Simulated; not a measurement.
A structure relaxed at PBE-D4/def2-SVP, charge 0, singlet:

```xyz
81

C    -2.361    1.708   -1.611
C    -0.985    1.588   -2.285
C    -0.684    3.408   -0.534
C     0.020    2.607   -1.640
C    -1.457   -0.885   -2.749
C    -0.456    0.138   -2.136
C     0.940    0.011   -2.798
C     1.244    1.860   -1.048
C     1.947    1.029   -2.153
C     2.241    2.861   -0.385
C     1.463   -1.424   -2.630
C     3.143    0.274   -1.553
C    -2.198    1.406   -0.114
C    -1.191    2.425    0.533
C    -2.686   -1.091   -0.550
C    -1.968   -1.856   -1.681
C    -1.691   -0.045    0.078
C    -0.297   -0.163   -0.614
C     0.012    1.677    1.167
C     0.720    0.867    0.037
C     1.025    2.679    1.798
C     2.396    2.563    1.114
C    -0.796   -2.639   -1.054
C     0.233   -1.620   -0.435
C     1.613   -1.716   -1.130
C     1.932    0.104    0.655
C     2.620   -0.696   -0.483
C     2.917    1.130    1.294
C    -3.208   -2.083    0.497
C    -1.498   -0.340    1.579
C    -0.496    0.669    2.224
C    -2.014   -2.821    1.114
C    -1.331   -3.620   -0.003
C    -1.006   -1.803    1.763
C     0.386   -1.882    1.077
C     0.662   -0.121    2.856
C     1.383   -0.870    1.723
C    -0.848   -2.098    3.262
C     0.140   -1.102    3.912
H    -2.795    2.714   -1.768
H    -3.088    1.014   -2.074
H    -1.083    1.799   -3.372
H    -1.517    4.008   -0.948
H     0.003    4.151   -0.088
H     0.396    3.302   -2.421
H    -2.317   -0.363   -3.215
H    -0.982   -1.456   -3.571
H     0.820    0.240   -3.879
H     2.306    1.739   -2.930
H     1.896    3.906   -0.523
H     3.232    2.813   -0.879
H     0.777   -2.151   -3.104
H     2.426   -1.561   -3.159
H     3.704   -0.268   -2.339
H     3.876    0.979   -1.120
H    -3.184    1.486    0.394
H    -1.703    2.986    1.345
H    -3.554   -0.553   -0.984
H    -2.680   -2.576   -2.140
H     0.652    3.720    1.717
H     1.136    2.489    2.885
H     3.107    3.283    1.570
H    -0.293   -3.223   -1.853
H     1.991   -2.752   -0.985
H     3.473   -1.252   -0.034
H     3.927    1.038    0.844
H     3.055    0.917    2.374
H    -3.892   -2.811    0.012
H    -3.808   -1.565    1.272
H    -2.479   -0.230    2.086
H    -1.013    1.249    3.021
H    -2.373   -3.517    1.902
H    -2.063   -4.310   -0.476
H    -0.518   -4.259    0.395
H     0.789   -2.907    1.215
H     1.365    0.575    3.355
H     2.249   -1.423    2.152
H    -1.849   -2.044    3.742
H    -0.502   -3.147    3.382
H    -0.349   -0.532    4.730
H     0.998   -1.635    4.372
```

Problem. Give its formula.

Solution. C₃₉H₄₂, a nanocrystal cut from hexagonal diamond.

Problem. Summarise the bond lengths by kind (pairs closer than 1.2 times the sum of covalent radii, bridged metal pairs left out).

Solution. 57 × C–C 1.53 to 1.59 Å; 42 × C–H 1.11 Å.

Single mean-field runs in def2-SVP are fitted with def2-universal-jkfit.

The PBE-D4/def2-SVP relaxation behind this (81 atoms in its input) needed 32 s (wall time) on one NVIDIA H100 GPU, with 5 threads of AMD EPYC 7R13. Launch command: `dft run in.yaml --threads 5 --pin off --events-out ev --progress --plain --max-ram 66560MiB --backend cuda --devices 0, --max-vram 37GiB`. The host and GPU were shared, so the time is rough. The program was a development build.
